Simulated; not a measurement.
# Molecular dynamics of H$_{22}$CO$_{12}$

Input file:

```yaml
crystal:
  lattice:
    - [6.887311, 0.0, 0.0]
    - [0.0, 6.887311, 0.0]
    - [0.0, 0.0, 6.887311]
  atoms:
    - { symbol: O, position: [0.54581536, 0.24119152, 0.55234186] }
    - { symbol: H, position: [0.62774458, 0.35119632, 0.59115336] }
    - { symbol: H, position: [0.6314193, 0.14896975, 0.48150729] }
    - { symbol: O, position: [0.39738074, 0.28765897, 0.13616405] }
    - { symbol: H, position: [0.41348597, 0.30374096, 0.27653866] }
    - { symbol: H, position: [0.52625045, 0.31509131, 0.0838559] }
    - { symbol: O, position: [0.3399843, 0.77916121, 0.7245771] }
    - { symbol: H, position: [0.46669447, 0.82735494, 0.77146871] }
    - { symbol: H, position: [0.26200703, 0.90043752, 0.71621744] }
    - { symbol: O, position: [0.95346935, 0.16819413, 0.08542402] }
    - { symbol: H, position: [0.83391359, 0.11802444, 0.01911681] }
    - { symbol: H, position: [0.98424225, 0.0657183, 0.18288722] }
    - { symbol: O, position: [0.20381074, 0.8770436, 0.2484681] }
    - { symbol: H, position: [0.17558523, 0.77465991, 0.15116046] }
    - { symbol: H, position: [0.26191245, 0.98462076, 0.17509922] }
    - { symbol: O, position: [0.13430013, 0.5748359, 0.98424886] }
    - { symbol: H, position: [0.22080053, 0.63715738, 0.88563153] }
    - { symbol: H, position: [0.21109564, 0.46924289, 1.04318656] }
    - { symbol: O, position: [0.04744923, 0.52919013, 0.45093166] }
    - { symbol: H, position: [0.11332232, 0.64876088, 0.49277717] }
    - { symbol: H, position: [0.02887116, 0.45383378, 0.5690339] }
    - { symbol: O, position: [0.14234977, 0.13375236, 0.72662746] }
    - { symbol: H, position: [0.10776023, 0.16190391, 0.86368274] }
    - { symbol: H, position: [0.26004771, 0.20687977, 0.69759668] }
    - { symbol: O, position: [0.75180934, 0.47843842, -0.13895189] }
    - { symbol: H, position: [0.88662454, 0.48940303, -0.08837882] }
    - { symbol: H, position: [0.68229724, 0.56952024, -0.05660141] }
    - { symbol: O, position: [0.67476696, 0.98454687, 0.84168243] }
    - { symbol: H, position: [0.62222833, 1.08971847, 0.7589908] }
    - { symbol: H, position: [0.7823188, 0.93612862, 0.76311172] }
    - { symbol: O, position: [0.71025088, 0.62064942, 0.2945045] }
    - { symbol: C, position: [0.64875266, 0.79500181, 0.34746156] }
    - { symbol: O, position: [0.7523329, 0.92081557, 0.42070511] }
    - { symbol: H, position: [0.84809876, 0.59501243, 0.34451745] }
    - { symbol: H, position: [0.49396452, 0.81654697, 0.30799062] }
basis:
  ecutwfc: 420.0
kpoints:
  mp_grid: { grid: [1, 1, 1] }
hamiltonian:
  xc: pbe
  dispersion: d3bj
scf:
  occupations: { method: fermi_dirac, width: 0.02 }
  lower_state_search: "off"
md:
  timestep: 0.5
  n_steps: 300
  ensemble: nvt_langevin
  temperature: 700.0
  initial_velocities: maxwell_boltzmann
  seed: 47389
  friction: 0.02
```

Run as:

```bash
$ dft run input.yaml --threads 1 --pin off --max-ram 3072MiB --backend cpu --events-out ev --progress --plain --runs-dir out
```

It starts from a partly relaxed structure (largest force component 0.79 eV/Å).

Output, in part (step lines):

```
md step     0: t =     0.00 fs  T =   680.0 K  F+E_penalty+E_count = -7414.40709666 eV  E_kin = 3.076388 eV  (9 SCF iters)
md step     1: t =     0.50 fs  T =   653.9 K  F+E_penalty+E_count = -7414.28404919 eV  E_kin = 2.958304 eV  (8 SCF iters)
md step     2: t =     1.00 fs  T =   557.8 K  F+E_penalty+E_count = -7413.99811341 eV  E_kin = 2.523694 eV  (8 SCF iters)
md step     3: t =     1.50 fs  T =   470.1 K  F+E_penalty+E_count = -7413.66208140 eV  E_kin = 2.126622 eV  (8 SCF iters)
md step     4: t =     2.00 fs  T =   427.9 K  F+E_penalty+E_count = -7413.36301238 eV  E_kin = 1.935754 eV  (8 SCF iters)
md step     5: t =     2.50 fs  T =   389.4 K  F+E_penalty+E_count = -7413.15935516 eV  E_kin = 1.761493 eV  (6 SCF iters)
md step     6: t =     3.00 fs  T =   403.6 K  F+E_penalty+E_count = -7413.09382204 eV  E_kin = 1.826108 eV  (6 SCF iters)
md step     7: t =     3.50 fs  T =   398.7 K  F+E_penalty+E_count = -7413.15093939 eV  E_kin = 1.803809 eV  (6 SCF iters)
[... lines left out ...]
```

The steps, from the saved trajectory:

```tsv
time (fs)	T (K)	potential energy less start (eV)
0.0	680	0.000
5.0	465	0.861
10.0	517	0.882
15.0	480	1.106
20.0	505	1.020
25.0	445	1.743
30.0	469	1.664
35.0	445	1.807
40.0	559	1.450
45.0	499	1.767
50.0	578	1.800
55.0	570	2.054
60.0	514	2.023
65.0	530	2.119
70.0	613	1.922
75.0	597	2.041
80.0	589	2.145
85.0	503	2.566
90.0	487	2.711
95.0	616	2.294
100.0	529	2.655
105.0	657	2.046
110.0	577	2.621
115.0	735	2.090
120.0	588	2.596
125.0	778	2.079
130.0	559	2.850
135.0	703	2.342
140.0	583	2.840
145.0	663	2.035
150.0	572	2.707
```

The run went to its last step. The mean temperature of the second half is 12 % below the set value. A run of 0.15 ps of so small a system gives no equilibrium averages. Limits of this set-up: coarse k mesh.

Mean squared displacements from the first frame to the last, about the centre of mass: O 0.37 Å², H 0.66 Å², C 0.09 Å².

Last frame:

```xyz
35
Lattice="6.8873 0.0000 0.0000 0.0000 6.8873 0.0000 0.0000 0.0000 6.8873" Properties=species:S:1:pos:R:3
O 3.294 1.445 4.607
H 3.653 2.401 4.730
H 3.287 1.301 3.646
O 2.926 1.885 1.708
H 3.436 2.728 1.731
H 3.212 1.349 0.964
O 2.058 4.774 4.575
H 3.042 5.094 4.666
H 1.349 5.669 4.567
O 6.553 1.109 0.315
H 6.129 1.911 -0.035
H 5.933 0.560 0.845
O 1.294 5.797 1.566
H 0.924 5.681 0.675
H 0.857 6.541 1.953
O 0.801 3.548 6.456
H 1.486 3.877 5.881
H 0.920 3.141 7.339
O 0.217 3.320 2.683
H 0.983 3.842 2.723
H 0.618 2.627 3.335
O 0.746 0.494 4.613
H 0.291 0.673 5.394
H 1.545 1.066 4.637
O 5.015 3.198 -1.016
H 5.967 3.711 -0.988
H 4.598 3.987 -0.750
O 4.245 6.287 6.283
H 3.787 6.974 5.749
H 5.225 6.277 6.040
O 4.787 4.248 3.192
C 4.385 5.379 2.735
O 5.061 6.428 2.565
H 5.796 4.106 3.335
H 3.273 5.424 2.454
```

Run time: 10 min on 1 thread of Arm Neoverse V1, with other jobs on the host, peak memory 0.39 GiB.
